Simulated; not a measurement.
The numbers below are computed, except where a source is named.
Species: the fluorine ion F5+. Configuration: 1s1.75 2s2 2p0.25 (fractional occupations, a model configuration). Level of theory: scalar-relativistic Kohn-Sham, r2SCAN, spin-polarised, spherical densities, finite nucleus; open shells are filled with parallel spins first; meta-GGA in the generalised Kohn-Sham scheme; Fermi nuclear charge, rms radius 2.8976 fm (a radial shooting solver on a logarithmic mesh with Libxc functionals).

Normalised radial functions P(r) = r R(r), r in bohr:

```
   r/bohr * 2s down (the largest magnitude, 1.19, reaches the edge; | marks zero)
 0.008237                             |  *
  0.01107                             |   *
  0.01489                             |    *
  0.02002                             |     *
   0.0267                             |      *
   0.0359                             |        *
  0.04826                             |          *
  0.06489                             |           *
  0.08724                             |            *
   0.1164                             |           *
   0.1564                             |        *
   0.2103                             |  *
   0.2828                        *    |
   0.3802              *              |
   0.5071     *                       |
   0.6817  *                          |
   0.9166      *                      |
    1.232               *             |
    1.657                       *     |
     2.21                           * |
```

2s down: eigenvalue -146.69 eV, 1 radial node at r = 0.237 bohr, <r> = 0.797 bohr, 90 % of the charge inside 1.22 bohr.

Timing: the calculation behind this took 0.08 s of wall time on one thread (processor not recorded).
